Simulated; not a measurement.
The cluster GaC₆⁺. Total charge 1; singlet. Geometry r2SCAN-D4/def2-SVP.

| atom | x (Å) | y (Å) | z (Å) |
| --- | --- | --- | --- |
| Ga1 | 3.908 | -1.740 | 0.397 |
| C2 | -3.731 | 1.304 | 0.016 |
| C3 | -1.269 | 0.438 | 0.009 |
| C4 | -2.508 | 0.804 | 0.088 |
| C5 | 2.442 | -0.550 | -0.341 |
| C6 | 1.203 | -0.319 | -0.115 |
| C7 | -0.046 | 0.064 | -0.053 |

HSE06 is defined as in plane-wave codes, on full-range PBE exchange. The restricted singlet is unstable towards broken spin symmetry at other levels; at PBE-D4/def2-TZVP, r2SCAN-D4/def2-TZVP, PBE0-D4/def2-TZVP, HSE06-D4/def2-TZVP this wasn't settled. At PBE-D4/def2-TZVP an occupied level lies above an empty one. Another isomer (singlet) lies 0.75 eV lower at PBE0-D4/def2-TZVP; other spin states weren't run for this one.

Estimate the orbital energies around the gap (eV) with PBE-D4/def2-TZVP, r2SCAN-D4/def2-TZVP, PBE0-D4/def2-TZVP, HSE06-D4/def2-TZVP.


```tsv
orbital	PBE-D4/def2-TZVP	r2SCAN-D4/def2-TZVP	PBE0-D4/def2-TZVP	HSE06-D4/def2-TZVP
HOMO−9	-21.75	-22.60	-24.04	-23.60
HOMO−8	-20.19	-20.89	-22.31	-21.87
HOMO−7	-16.43	-16.82	-17.91	-17.49
HOMO−6	-14.95	-15.29	-16.40	-15.95
HOMO−5	-14.80	-15.22	-16.30	-15.87
HOMO−4	-13.33	-13.58	-14.44	-14.01
HOMO−3	-13.12	-13.44	-14.34	-13.94
HOMO−2	-11.83	-12.04	-13.22	-12.78
HOMO−1	-11.45	-11.91	-12.57	-12.21
HOMO	-11.00	-11.21	-11.99	-11.60
LUMO	-11.12	-11.16	-10.56	-10.88
LUMO+1	-8.49	-8.35	-7.71	-8.05
LUMO+2	-8.39	-8.34	-7.56	-7.94
LUMO+3	-7.08	-6.81	-6.11	-6.50
LUMO+4	-6.87	-6.65	-5.98	-6.36
LUMO+5	-5.13	-4.77	-3.95	-4.34
```

Time and hardware: 4 timed runs behind this (inputs of 7 atoms) took 5.5 to 26 s of wall time each, on 4 threads of Arm Neoverse N1. Of these: PBE-D4/def2-TZVP single point, 5.5 s; r2SCAN-D4/def2-TZVP single point, 8 s; PBE0-D4/def2-TZVP single point, 26 s. Launch command: `dft run in.yaml --threads 4 --pin off --events-out ev --progress --plain --max-ram 4787MiB`. This isn't a like-for-like benchmark. The hosts were shared, and the program was a development build.
